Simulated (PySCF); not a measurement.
PySCF input (BP86/def2-TZVPD):

```python
from pyscf import gto, scf, dft

mol = gto.M(
    atom='''
    As    0.00000000   -0.00000000   -0.00000000
    H    -0.86089794   -1.11813083   -0.48230707
    H    -0.54108335    1.29598678   -0.50162634
    H     1.38969123   -0.18816144   -0.50728243
    H     0.01229005    0.01030549    1.49121583
    ''',
    basis='def2-tzvpd',
    charge=1,
    spin=0,
    verbose=4,
)

mf = dft.RKS(mol, xc='bp86').density_fit(auxbasis='def2-universal-jkfit')
mf.grids.level = 3
mf.conv_tol = 1e-9
mf.max_cycle = 100
mf.max_memory = 1500
mf.kernel()
if not mf.converged:
    mf = mf.newton()
    mf.kernel(mf.make_rdm1())
mf.analyze()
```

Output:

```
PySCF version 2.14.0

[INPUT] verbose = 4
[INPUT] num. atoms = 5
[INPUT] num. electrons = 36
[INPUT] charge = 1
[INPUT] spin (= nelec alpha-beta = 2S) = 0
[INPUT] symmetry False subgroup None
[INPUT] Mole.unit = angstrom
[INPUT] Symbol           X                Y                Z      unit          X                Y                Z       unit  Magmom
[INPUT]  1 As     0.000000000000   0.000000000000   0.000000000000 AA    0.000000000000   0.000000000000   0.000000000000 Bohr   0.0
[INPUT]  2 H     -0.860897940000  -1.118130830000  -0.482307070000 AA   -1.626861327802  -2.112961040133  -0.911428270241 Bohr   0.0
[INPUT]  3 H     -0.541083350000   1.295986780000  -0.501626340000 AA   -1.022499342062   2.449060075257  -0.947936399468 Bohr   0.0
[INPUT]  4 H      1.389691230000  -0.188161440000  -0.507282430000 AA    2.626135822410  -0.355573588804  -0.958624860504 Bohr   0.0
[INPUT]  5 H      0.012290050000   0.010305490000   1.491215830000 AA    0.023224828557   0.019474553679   2.817989511316 Bohr   0.0

nuclear repulsion = 48.1429710037314
number of shells = 38
number of NR pGTOs = 153
number of NR cGTOs = 90
basis = def2-tzvpd
ecp = {}

******** <class 'pyscf.df.df_jk.DFRKS'> ********
method = DFRKS
initial guess = minao
damping factor = 0
level_shift factor = 0
DIIS = <class 'pyscf.scf.diis.CDIIS'>
diis_start_cycle = 1
diis_space = 8
diis_damp = 0
SCF conv_tol = 1e-09
SCF conv_tol_grad = None
SCF max_cycles = 100
direct_scf = False
XC library pyscf.dft.libxc version 7.1.2
    S. Lehtola, C. Steigemann, M. J. T. Oliveira, and M. A. L. Marques,  SoftwareX 7, 1–5 (2018)
XC functionals = bp86
    A. D. Becke,  Phys. Rev. A 38, 3098 (1988)
    J. P. Perdew,  Phys. Rev. B 33, 8822 (1986)
    J. P. Perdew,  Phys. Rev. B 34, 7406–7406 (1986)
radial grids:
    Treutler-Ahlrichs [JCP 102, 346 (1995); DOI:10.1063/1.469408] (M4) radial grids

becke partition: Becke, JCP 88, 2547 (1988); DOI:10.1063/1.454033
pruning grids: <function nwchem_prune>
grids dens level: 3
symmetrized grids: False
atomic radii adjust function: <function treutler_atomic_radii_adjust>
small_rho_cutoff = 0
Set gradient conv threshold to 3.16228e-05
Initial guess from minao.
tot grids = 59656
init E= -2237.72781709281
  HOMO = -0.400721066972339  LUMO = -0.0592183341838011  gap/eV = 9.29276
cycle= 1 E= -2238.20579935141  delta_E= -0.478  |g|= 0.59  |ddm|= 1.79
  HOMO = -0.659011850863431  LUMO = -0.277875020610456  gap/eV = 10.37126
cycle= 2 E= -2238.19192552001  delta_E= 0.0139  |g|= 0.713  |ddm|= 0.739
  HOMO = -0.631986664393343  LUMO = -0.25872269208723  gap/eV = 10.15703
cycle= 3 E= -2238.23165554961  delta_E= -0.0397  |g|= 0.0218  |ddm|= 0.403
  HOMO = -0.63050419306081  LUMO = -0.256990573671064  gap/eV = 10.16382
cycle= 4 E= -2238.23175475225  delta_E= -9.92e-05  |g|= 0.0066  |ddm|= 0.0312
  HOMO = -0.629301575338753  LUMO = -0.256147725015796  gap/eV = 10.15403
cycle= 5 E= -2238.23176893354  delta_E= -1.42e-05  |g|= 0.00081  |ddm|= 0.00918
  HOMO = -0.629578629005621  LUMO = -0.256331772282945  gap/eV = 10.15656
cycle= 6 E= -2238.23176914531  delta_E= -2.12e-07  |g|= 3.36e-05  |ddm|= 0.00105
  HOMO = -0.62957405498925  LUMO = -0.256327353256067  gap/eV = 10.15656
cycle= 7 E= -2238.23176915148  delta_E= -6.17e-09  |g|= 1.21e-06  |ddm|= 5.21e-05
  HOMO = -0.629573868480355  LUMO = -0.256327227855785  gap/eV = 10.15656
cycle= 8 E= -2238.23176915148  delta_E= -9.09e-13  |g|= 1.73e-08  |ddm|= 8.18e-07
  HOMO = -0.629573870951353  LUMO = -0.25632722876325  gap/eV = 10.15656
Extra cycle  E= -2238.23176915148  delta_E= -2.73e-12  |g|= 1.54e-08  |ddm|= 5.48e-08
converged SCF energy = -2238.23176915148
**** SCF Summaries ****
Total Energy =                       -2238.231769151482240
Nuclear Repulsion Energy =              48.142971003731411
One-electron Energy =                -3201.113116766680378
Two-electron Energy =                  914.738376611466606
Two-electron Coulomb Energy =          999.245317816657348
DFT Exchange-Correlation Energy =      -84.506941205190728
HOMO-LUMO gap [eV] =                    10.156558461249285
**** MO energy ****
MO #1   energy= -424.559609013362  occ= 2
MO #2   energy= -53.5315694433916  occ= 2
MO #3   energy= -47.9122325596613  occ= 2
MO #4   energy= -47.9122325437971  occ= 2
MO #5   energy= -47.9122325346626  occ= 2
MO #6   energy= -7.04488763704751  occ= 2
MO #7   energy= -5.14752625800151  occ= 2
MO #8   energy= -5.14752623268931  occ= 2
MO #9   energy= -5.1475261947164   occ= 2
MO #10  energy= -1.82262710430451  occ= 2
MO #11  energy= -1.8226270197208   occ= 2
MO #12  energy= -1.8226269224266   occ= 2
MO #13  energy= -1.82111312731039  occ= 2
MO #14  energy= -1.82111300282979  occ= 2
MO #15  energy= -0.89087913648243  occ= 2
MO #16  energy= -0.62957392289722  occ= 2
MO #17  energy= -0.62957389998937  occ= 2
MO #18  energy= -0.629573870951353 occ= 2
MO #19  energy= -0.25632722876325  occ= 0
MO #20  energy= -0.248756732925335 occ= 0
MO #21  energy= -0.248756599162658 occ= 0
MO #22  energy= -0.24875645725588  occ= 0
MO #23  energy= -0.135542084131003 occ= 0
MO #24  energy= -0.135541558195229 occ= 0
MO #25  energy= -0.0870396308586788 occ= 0
MO #26  energy= -0.0864451480354443 occ= 0
MO #27  energy= -0.0864446845654955 occ= 0
MO #28  energy= -0.0864442784357987 occ= 0
MO #29  energy= 0.00884952127442763 occ= 0
MO #30  energy= 0.00885702543296263 occ= 0
MO #31  energy= 0.00886066722179212 occ= 0
MO #32  energy= 0.0431567092471528 occ= 0
MO #33  energy= 0.0431574468754132 occ= 0
MO #34  energy= 0.0431576518314051 occ= 0
MO #35  energy= 0.0612518083237887 occ= 0
MO #36  energy= 0.0677961255977456 occ= 0
MO #37  energy= 0.0677985060822029 occ= 0
MO #38  energy= 0.0678004054398604 occ= 0
MO #39  energy= 0.0894007658306081 occ= 0
MO #40  energy= 0.0894013138953246 occ= 0
MO #41  energy= 0.21552118624759   occ= 0
MO #42  energy= 0.228611576718273  occ= 0
MO #43  energy= 0.228611822149045  occ= 0
MO #44  energy= 0.228612181583326  occ= 0
MO #45  energy= 0.256172282860638  occ= 0
MO #46  energy= 0.256173415140951  occ= 0
MO #47  energy= 0.349291467876094  occ= 0
MO #48  energy= 0.349294024285942  occ= 0
MO #49  energy= 0.349295722395301  occ= 0
MO #50  energy= 0.405866657502756  occ= 0
MO #51  energy= 0.405868037076634  occ= 0
MO #52  energy= 0.405868744130316  occ= 0
MO #53  energy= 0.579347960744657  occ= 0
MO #54  energy= 0.763897706582062  occ= 0
MO #55  energy= 0.763897757585598  occ= 0
MO #56  energy= 0.763897869085549  occ= 0
MO #57  energy= 0.880583609332143  occ= 0
MO #58  energy= 0.880584095271264  occ= 0
MO #59  energy= 0.880584355031016  occ= 0
MO #60  energy= 0.901607028524053  occ= 0
MO #61  energy= 0.901607493813837  occ= 0
MO #62  energy= 1.04530423648716   occ= 0
MO #63  energy= 1.04530428812123   occ= 0
MO #64  energy= 1.04530479778056   occ= 0
MO #65  energy= 1.13413050424473   occ= 0
MO #66  energy= 1.5392082003657    occ= 0
MO #67  energy= 1.53920875905548   occ= 0
MO #68  energy= 1.54550988188208   occ= 0
MO #69  energy= 1.54551090290702   occ= 0
MO #70  energy= 1.54551115909033   occ= 0
MO #71  energy= 1.69053256683396   occ= 0
MO #72  energy= 1.69053278982565   occ= 0
MO #73  energy= 1.6905330478342    occ= 0
MO #74  energy= 2.03070605850022   occ= 0
MO #75  energy= 2.0307063770423    occ= 0
MO #76  energy= 2.03070684917444   occ= 0
MO #77  energy= 2.19175526018373   occ= 0
MO #78  energy= 2.19175574030166   occ= 0
MO #79  energy= 2.19175640312887   occ= 0
MO #80  energy= 2.21789452073565   occ= 0
MO #81  energy= 2.35322273648445   occ= 0
MO #82  energy= 2.70825974108555   occ= 0
MO #83  energy= 2.70826051098569   occ= 0
MO #84  energy= 2.70826079432181   occ= 0
MO #85  energy= 2.86545509286185   occ= 0
MO #86  energy= 2.8654553178108    occ= 0
MO #87  energy= 3.20520621363738   occ= 0
MO #88  energy= 3.20520626792442   occ= 0
MO #89  energy= 3.20520634827875   occ= 0
MO #90  energy= 5.91639086592711   occ= 0
 ** Mulliken pop on meta-lowdin orthogonal AOs  **
 ** Mulliken pop  **
pop of  0 As 1s           1.99997
pop of  0 As 2s           1.99962
pop of  0 As 3s           1.99863
pop of  0 As 4s           1.33468
pop of  0 As 5s           0.00582
pop of  0 As 6s           0.00152
pop of  0 As 7s           0.00053
pop of  0 As 2px          1.99997
pop of  0 As 2py          1.99997
pop of  0 As 2pz          1.99997
pop of  0 As 3px          1.99977
pop of  0 As 3py          1.99977
pop of  0 As 3pz          1.99977
pop of  0 As 4px          0.99658
pop of  0 As 4py          0.99658
pop of  0 As 4pz          0.99658
pop of  0 As 5px          0.01896
pop of  0 As 5py          0.01896
pop of  0 As 5pz          0.01896
pop of  0 As 6px          0.00515
pop of  0 As 6py          0.00515
pop of  0 As 6pz          0.00515
pop of  0 As 3dxy         1.99943
pop of  0 As 3dyz         1.99951
pop of  0 As 3dz^2        1.99935
pop of  0 As 3dxz         1.99951
pop of  0 As 3dx2-y2      1.99943
pop of  0 As 4dxy         0.00324
pop of  0 As 4dyz         0.00173
pop of  0 As 4dz^2        0.00465
pop of  0 As 4dxz         0.00177
pop of  0 As 4dx2-y2      0.00316
pop of  0 As 5dxy         0.00090
pop of  0 As 5dyz         0.00047
pop of  0 As 5dz^2        0.00130
pop of  0 As 5dxz         0.00048
pop of  0 As 5dx2-y2      0.00087
pop of  0 As 6dxy         0.00004
pop of  0 As 6dyz         0.00002
pop of  0 As 6dz^2        0.00006
pop of  0 As 6dxz         0.00002
pop of  0 As 6dx2-y2      0.00004
pop of  0 As 7dxy         0.00001
pop of  0 As 7dyz         0.00001
pop of  0 As 7dz^2        0.00001
pop of  0 As 7dxz         0.00001
pop of  0 As 7dx2-y2      0.00001
pop of  0 As 4f-3         0.00020
pop of  0 As 4f-2         0.00012
pop of  0 As 4f-1         0.00003
pop of  0 As 4f+0         0.00162
pop of  0 As 4f+1         0.00002
pop of  0 As 4f+2         0.00012
pop of  0 As 4f+3         0.00113
pop of  1 H 1s            0.87069
pop of  1 H 2s            0.01208
pop of  1 H 3s            0.00105
pop of  1 H 2px           0.00220
pop of  1 H 2py           0.00337
pop of  1 H 2pz           0.00103
pop of  1 H 3px           0.00142
pop of  1 H 3py           0.00098
pop of  1 H 3pz           0.00185
pop of  2 H 1s            0.87069
pop of  2 H 2s            0.01208
pop of  2 H 3s            0.00105
pop of  2 H 2px           0.00117
pop of  2 H 2py           0.00435
pop of  2 H 2pz           0.00108
pop of  2 H 3px           0.00180
pop of  2 H 3py           0.00062
pop of  2 H 3pz           0.00184
pop of  3 H 1s            0.87069
pop of  3 H 2s            0.01208
pop of  3 H 3s            0.00105
pop of  3 H 2px           0.00493
pop of  3 H 2py           0.00058
pop of  3 H 2pz           0.00109
pop of  3 H 3px           0.00040
pop of  3 H 3py           0.00202
pop of  3 H 3pz           0.00183
pop of  4 H 1s            0.87069
pop of  4 H 2s            0.01208
pop of  4 H 3s            0.00105
pop of  4 H 2px           0.00050
pop of  4 H 2py           0.00050
pop of  4 H 2pz           0.00560
pop of  4 H 3px           0.00205
pop of  4 H 3py           0.00205
pop of  4 H 3pz           0.00015
 ** Mulliken atomic charges  **
charge of    0As =      0.57869
charge of    1H =      0.10533
charge of    2H =      0.10533
charge of    3H =      0.10533
charge of    4H =      0.10533

WARN: System has nonzero charge 1; the dipole moment is origin-dependent.
Location of origin: [0. 0. 0.]

Dipole moment(X, Y, Z, Debye):  0.00000,  0.00000, -0.00000
```
